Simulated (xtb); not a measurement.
xtb input (GFN2-xTB):

```bash
xtb mol.xyz --gfn 2 --sp --chrg -1 --uhf 0
```
mol.xyz:
```
2

Ba    -0.00000000    -0.00000000    -0.30023527
F      0.00000000     0.00000000     1.86813054
```

End of the output:

```
         :::::::::::::::::::::::::::::::::::::::::::::::::::::
         ::                     SUMMARY                     ::
         :::::::::::::::::::::::::::::::::::::::::::::::::::::
         :: total energy              -5.421607474551 Eh    ::
         :: gradient norm              0.026527317693 Eh/a0 ::
         :: HOMO-LUMO gap              3.429673927569 eV    ::
         ::.................................................::
         :: SCC energy                -5.423058929896 Eh    ::
         :: -> isotropic ES            0.174622214925 Eh    ::
         :: -> anisotropic ES         -0.001241449920 Eh    ::
         :: -> anisotropic XC          0.000742531148 Eh    ::
         :: -> dispersion             -0.000719533864 Eh    ::
         :: repulsion energy           0.001451455345 Eh    ::
         :: add. restraining           0.000000000000 Eh    ::
         :: total charge              -1.000000000000 e     ::
         :::::::::::::::::::::::::::::::::::::::::::::::::::::

           -------------------------------------------------
          |                Property Printout                |
           -------------------------------------------------

    * Orbital Energies and Occupations

         #    Occupation            Energy/Eh            Energy/eV
      -------------------------------------------------------------
         1        2.0000           -0.4608563             -12.5405
         2        2.0000           -0.1686194              -4.5884
         3        2.0000           -0.1686194              -4.5884
         4        2.0000           -0.1656885              -4.5086
         5        2.0000            0.0227005               0.6177 (HOMO)
         6                          0.1487387               4.0474 (LUMO)
         7                          0.1487387               4.0474
         8                          0.1810974               4.9279
         9                          0.1810974               4.9279
        10                          0.2567894               6.9876
        11                          0.2807049               7.6384
        12                          0.2807049               7.6384
        13                          0.5936547              16.1542
Note: The following floating-point exceptions are signalling: IEEE_UNDERFLOW_FLAG IEEE_DENORMAL
normal termination of xtb
      -------------------------------------------------------------
                  HL-Gap            0.1260382 Eh            3.4297 eV
             Fermi-level            0.0857196 Eh            2.3325 eV

     #   Z          covCN         q      C6AA      α(0)
     1  56 Ba       0.594    -0.411  4620.548   304.330
     2   9 F        0.594    -0.589    16.210     4.748

 Mol. C6AA /au·bohr⁶  :       4954.444130
 Mol. C8AA /au·bohr⁸  :    1453369.605882
 Mol. α(0) /au        :        309.077774

Wiberg/Mayer (AO) data.
largest (>0.10) Wiberg bond orders for each atom

 ---------------------------------------------------------------------------
     #   Z sym  total        # sym  WBO       # sym  WBO       # sym  WBO
 ---------------------------------------------------------------------------
     1  56 Ba   0.756 --     2 F    0.756
     2   9 F    0.756 --     1 Ba   0.756
 ---------------------------------------------------------------------------

Topologies differ in total number of bonds
Writing topology from bond orders to xtbtopo.mol

molecular dipole:
                 x           y           z       tot (Debye)
 q only:        0.000       0.000      -1.847
   full:        0.000      -0.000      -2.325       5.911
molecular quadrupole (traceless):
                xx          xy          yy          xz          yz          zz
 q only:        3.738       0.000       3.738       0.000       0.000      -7.476
  q+dip:        3.532       0.000       3.532      -0.000       0.000      -7.064
   full:        2.330       0.000       2.330       0.000       0.000      -4.660

           -------------------------------------------------
          | TOTAL ENERGY               -5.421607474551 Eh   |
          | GRADIENT NORM               0.026527317693 Eh/α |
          | HOMO-LUMO GAP               3.429673927569 eV   |
           -------------------------------------------------

------------------------------------------------------------------------
------------------------------------------------------------------------
 total:
 SCF:
```
